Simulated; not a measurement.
Coulomb parameter of the 6d shell of neutral dubnium in the model configuration [Rn] 5f14 6d1 7s2 7p2, as a second difference U = [E(n + 0.5) + E(n - 0.5) - 2 E(n)] / (0.5)^2 with all orbitals relaxed. "Bare": the charge of the atom changes with n. "Screened": the 7p shell takes up the change at fixed total charge, which measures U(6d,6d) + U(7p,7p) - 2 U(6d,7p). Method: scalar-relativistic Kohn-Sham, PBE, spin-unpolarised, spherical densities, point nucleus; computed with a radial shooting solver on a logarithmic mesh with Libxc functionals. Estimate both.

Answer. U(bare) = 7.414 eV, U(screened by 7p) = 1.387 eV, against the Slater integral F0(6d,6d) = 11.048 eV with frozen orbitals. The step up makes a negative ion, whose loosely bound charge lowers the bare value.

Run times: 5 timed runs behind this took 0.24 to 0.25 s of wall time each (median 0.24 s), on one thread (processor not recorded).
